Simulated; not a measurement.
Computed with an electronic-structure code on PBE0-D4/def2-TZVP structures; ΔE is electronic, products minus reactants. CCSD(T)/CBS adds triple-zeta CCSD(T) − MP2 to the extrapolated MP2 energy (def2 sets, frozen cores). This one scheme is used for every species. DFT in def2-TZVPP. B3LYP here is the variant with VWN-RPA as its local correlation; programs differ in this. One conformer a species, not always the lowest.

`C[SiH2][SiH2]Cl` + `BN(C)[SiH2][SiH3]` → `BN([SiH2][SiH3])[SiH2]Cl` + `C[SiH2]C`  (redistribution)

`C[SiH2][SiH2]Cl`:

Cartesian coordinates in Å:
```
C 1.650 -0.478 -0.082
Si 0.051 -0.279 0.873
Si -1.569 0.756 -0.460
Cl -1.731 -0.324 -2.220
H 2.058 0.495 -0.366
H 1.478 -1.054 -0.993
H 2.397 -0.999 0.520
H 0.253 0.552 2.094
H -0.482 -1.602 1.300
H -2.913 0.788 0.170
H -1.191 2.145 -0.835
```

`BN(C)[SiH2][SiH3]`:

```xyz
15

B    -0.598    0.459   -1.502
N    -0.216    0.836   -0.217
C    -0.292    2.221    0.233
Si    0.387   -0.319    0.964
Si    0.459   -2.494    0.116
H    -0.517   -0.693   -1.827
H    -1.003    1.287   -2.270
H    -0.678    2.850   -0.570
H    -0.954    2.317    1.099
H     0.695    2.595    0.524
H    -0.484   -0.252    2.173
H     1.743    0.122    1.402
H     1.371   -2.587   -1.054
H    -0.896   -2.968   -0.269
H     0.982   -3.375    1.197
```

`BN([SiH2][SiH3])[SiH2]Cl`:

Z-matrix (Å, degrees):
```
Si
N 1 1.770
Si 1 2.340 2 110.9
H 1 1.486 2 108.7 3 -122.7
H 1 1.489 2 106.8 3 120.3
B 2 1.412 1 118.6 3 73.7
Si 2 1.734 1 120.3 3 -104.4
H 3 1.487 1 109.7 2 -57.5
H 3 1.486 1 110.1 2 62.5
H 3 1.488 1 109.7 2 -177.2
H 6 1.198 2 120.2 1 -178.3
H 6 1.200 2 119.1 1 1.9
Cl 7 2.057 2 109.3 1 61.3
H 7 1.479 2 110.4 1 -55.3
H 7 1.476 2 109.5 1 -179.8
```

`C[SiH2]C`:

```xyz
11

C    -1.147    0.536   -0.948
Si    0.292    0.617    0.247
C     0.883   -1.093    0.725
H    -1.486    1.537   -1.222
H    -1.992    0.004   -0.503
H    -0.863    0.013   -1.864
H    -0.119    1.362    1.471
H     1.415    1.375   -0.378
H     0.083   -1.661    1.206
H     1.723   -1.037    1.422
H     1.212   -1.652   -0.155
```

Q: Is it downhill or uphill in electronic energy at CCSD(T)/CBS, and by how much? (An estimate is asked.)

A: The calculation gave: Downhill: ΔE = -129.2 kJ/mol.

Q: What do these levels give: PBE0-D4, B3LYP-D4, ωB97X-V, ωB97M-V, B2PLYP, PBE, PBE0, HF/def2-TZVPP, SCS-MP2/def2-TZVPP, HF/def2-QZVPP, MP2/def2-QZVPP, SCS-MP2/def2-QZVPP? (An estimate is asked.)

A: the program gave: PBE0-D4 -114.0, B3LYP-D4 -123.9, ωB97X-V -122.6, ωB97M-V -132.1, B2PLYP -127.1, PBE -101.9, PBE0 -110.7, HF/def2-TZVPP -136.8, SCS-MP2/def2-TZVPP -135.6, HF/def2-QZVPP -138.2, MP2/def2-QZVPP -140.5, SCS-MP2/def2-QZVPP -137.0 kJ/mol.

Largest T1 diagnostic among the species: 0.013.

The D4 term adds −5.5 kJ/mol with B3LYP and −3.3 kJ/mol with PBE0; it sums over pairs of atoms, weighted by their polarisabilities, and B3LYP, whose exchange is more repulsive, gets the larger term. From PBE to PBE0 (25 % exact exchange), in def2-TZVPP and without D4, ΔE moves by −8.8 kJ/mol.

Wall times of runs on species here (11 to 15 atoms): PBE0-D4/def2-TZVPP single point (4 runs), 2.4 to 8.5 s each on 2 to 4 threads, plus one NVIDIA H100 GPU for one of the runs; wB97X-V/def2-TZVPP single point (4 runs), 6 to 19 s each on 2 to 4 threads, plus one NVIDIA H100 GPU for one of the runs; wB97M-V/def2-TZVPP single point (4 runs), 8.5 to 27 s each on 2 to 4 threads, plus one NVIDIA H100 GPU for one of the runs; MP2/def2-QZVPP single point (3 runs), 9.5 to 40 s each on 2 to 4 threads, plus one NVIDIA H100 GPU for one of the runs; CCSD(T)/def2-QZVPP single point, 33 s on one NVIDIA H100 GPU, with 2 threads; PBE0-D4/def2-TZVP vibrational analysis (3 runs), 87 s to 7.8 min each on 2 to 4 threads. They ran on AMD EPYC 7R13 or Arm Neoverse V1 (where recorded). Some hosts and some GPUs were shared, and the program was a development build.
